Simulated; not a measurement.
`O[SiH2]C[SiH](O)F`. Total charge 0; spin multiplicity 1.

Cartesian coordinates in Å:
```
O -0.912 1.716 1.310
Si -0.276 0.217 1.518
C 1.016 -0.150 0.214
Si 0.301 -0.222 -1.490
O -0.669 -1.515 -1.701
F -0.561 1.132 -1.654
H -1.134 1.962 0.408
H -1.329 -0.842 1.411
H 0.286 0.186 2.888
H 1.789 0.625 0.261
H 1.496 -1.110 0.436
H 1.268 -0.247 -2.603
H -1.277 -1.752 -0.998
```

Question: Give the diagnostics of a CCSD(T)/def2-TZVPP run (frozen core, the Gaussian-basis code of the program). (Best estimate.)

Answer: Computed: T1 = 0.0115, largest single amplitude 0.012, largest double 0.011, (T) share of the correlation energy 3.3 %, 9 CCSD cycles. The RHF solution is stable towards an unrestricted one. T1 lies under the customary mark of 0.02 for closed shells.
